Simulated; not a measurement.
Species: the niobium ion Nb3+. Configuration: [Kr] 4d2.

Method: Dirac Kohn-Sham, PBE, spin-unpolarised, spherical densities, finite nucleus; open shells fill j = l - 1/2 first; Fermi nuclear charge, rms radius 4.324 fm; computed with a radial shooting solver on a logarithmic mesh with Libxc functionals.

Energy parts (eV):
total: -103904.068
kinetic: 107557.120
electron-nucleus: -249752.837
Hartree: 41502.759
exchange-correlation: -3211.110

Orbitals (lengths in bohr, moments of r in powers of bohr):
\begin{tabular}{lrrrr}
orbital & occ. & eigenvalue (eV) & <1/r> & small-component weight \\ \hline
1s1/2 & 2 & -18830.60 & 42.40 & 2.23e-02 \\
2s1/2 & 2 & -2660.536 & 9.626 & 4.56e-03 \\
2p1/2 & 2 & -2444.169 & 9.600 & 4.56e-03 \\
2p3/2 & 4 & -2348.393 & 9.164 & 4.42e-03 \\
3s1/2 & 2 & -469.9759 & 3.276 & 1.20e-03 \\
3p1/2 & 2 & -388.5161 & 3.172 & 1.15e-03 \\
3p3/2 & 4 & -372.9969 & 3.068 & 1.11e-03 \\
3d3/2 & 4 & -229.2032 & 2.872 & 9.93e-04 \\
3d5/2 & 6 & -226.3131 & 2.845 & 9.82e-04 \\
4s1/2 & 2 & -88.8413 & 1.187 & 2.66e-04 \\
4p1/2 & 2 & -66.0464 & 1.072 & 2.24e-04 \\
4p3/2 & 4 & -63.8547 & 1.044 & 2.16e-04 \\
4d3/2 & 2 & -30.6893 & 0.7686 & 1.25e-04 \\
4d5/2 & 0 & -30.4558 & 0.7627 & 1.24e-04 \\
\end{tabular}

The highest occupied level is 4d3/2 at -30.689 eV. Summed over all electrons, <r^2> = 25.20 bohr^2, which gives a Langevin (diamagnetic) susceptibility term of -20 x 10^-6 cm^3/mol. The electron density at the nucleus is 8.25e+04 e/bohr^3.

Timing: the calculation behind this took 0.11 s of wall time on one thread (processor not recorded).
